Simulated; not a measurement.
input.yaml

```yaml
crystal:
  periodic: [false, false, false]
  atoms:
    - { symbol: Hf, position_ang: [0.0, 0.0, 0.0] }
    - { symbol: O, position_ang: [0.0, 0.0, 2.42] }
    - { symbol: H, position_ang: [-0.9095, -0.2814, 2.7571] }
    - { symbol: Cl, position_ang: [2.3764, 0.0, -0.8392] }
    - { symbol: Cl, position_ang: [-1.1869, 2.0563, -0.8392] }
    - { symbol: O, position_ang: [-0.975, -1.6891, -0.6893] }
    - { symbol: Si, position_ang: [-1.8567, -2.7511, 0.2684] }
    - { symbol: H, position_ang: [-1.4471, -2.6052, 1.6622] }
    - { symbol: H, position_ang: [-3.2801, -2.4505, 0.1462] }
    - { symbol: H, position_ang: [-1.6101, -4.1218, -0.1696] }
    - { symbol: "N", position_ang: [1.3164, 1.9852, 0.7915] }
    - { symbol: H, position_ang: [2.1729, 1.8447, 1.3999] }
    - { symbol: H, position_ang: [1.0157, 2.964, 0.5173] }
    - { symbol: H, position_ang: [0.7869, 1.1867, 1.9914] }
basis:
  gaussian: { orbitals: def2-SVP }
hamiltonian:
  xc: hf
relax:
  f_tol: 0.15
  max_steps: 25
  restrain:
    - { distance: [0, 10], at: 3.41, k: 30.0 }
    - { distance: [13, 1], at: 2.21, k: 30.0 }
    - { distance: [0, 1], at: 2.07, k: 30.0 }
    - { distance: [13, 10], at: 1.06, k: 30.0 }
```

Run as:

```bash
$ dft run input.yaml --threads 4 --pin off --max-ram 5120MiB --backend cpu --events-out ev --progress --plain --runs-dir out
```

Hardware: 4 threads of Arm Neoverse V1, on a shared host.

Q: Roughly how long does this run take, and how much memory?

A: 39 s, with a peak of 0.52 GiB, for 12 ionic steps.
